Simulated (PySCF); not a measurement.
These 2 structures share the formula C3H9ClOSi. Level of theory: PBE0-D3(BJ)/def2-SVP geometry optimisation, gas phase in PySCF 2.14.0. One conformer each; no zero-point energy, no entropy. No frequencies were run at this level. Point groups hold within 0.08 Å.

Problem. Order them by energy at this level, lowest first, and give relative energies in kJ/mol.
A. `[CH3:1][CH:2]([CH3:3])[O:4][SiH2:5][Cl:6]` with C1–C2–O4–Si5 -125°, C2–O4–Si5–Cl6 57°
B. `[CH3:1][CH2:2][Si@@H:3]([Cl:4])[O:5][CH3:6]` with C1–C2–Si3–Cl4 -175°, C2–Si3–O5–C6 180°

Solution. B (0.0), A (14.7).

As drawn, the lower has an Si–C bond, which the higher lacks.

| SMILES | E (Eh) | E rel (kJ/mol) | dipole (D) | point group | A, B, C (MHz) |
| --- | --- | --- | --- | --- | --- |
| CC[Si@@H](Cl)OC | -943.87765 | 0.0 | 1.37 | C1 | 2509, 1729, 1094 |
| CC(C)O[SiH2]Cl | -943.87206 | 14.7 | 1.54 | C1 | 3948, 1240, 1060 |

Problem. As an exercise, what shares would exp(−E/RT) give at 2000 K from these electronic energies alone (no entropy, no degeneracies)?

Solution. RT = 16.629 kJ/mol: CC[Si@@H](Cl)OC 70.7 %, CC(C)O[SiH2]Cl 29.3 %.

Cost: of two timed runs behind this (PBE0-D3(BJ)/def2-SVP geometry optimisation; inputs of 15 atoms), the shorter took 83 s of wall time and the longer 4.2 min, on one thread (processor not recorded).
